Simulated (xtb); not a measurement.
Species: C$_{2}$H$_{6}$Si, SMILES `C=C[SiH3]` (charge 0, multiplicity 1).

Task: Give a relaxed geometry from GFN2-xTB (xtb).

Result: Several could match; the one computed here: the end point of this relaxation (other conformers can exist; outside a Z-matrix the atoms follow the SMILES, hydrogens last).
Z-matrix (Å, degrees):
```
C
C 1 1.3235
H 2 1.0786 1 121.64
H 2 1.0803 3 115.54 1 -179.99
H 1 1.0847 2 118.02 3 -179.99
Si 1 1.8810 5 116.80 2 -180.00
H 6 1.4631 1 109.77 5 -179.99
H 6 1.4661 7 110.04 1 -119.82
H 6 1.4661 7 110.04 8 -120.35
```
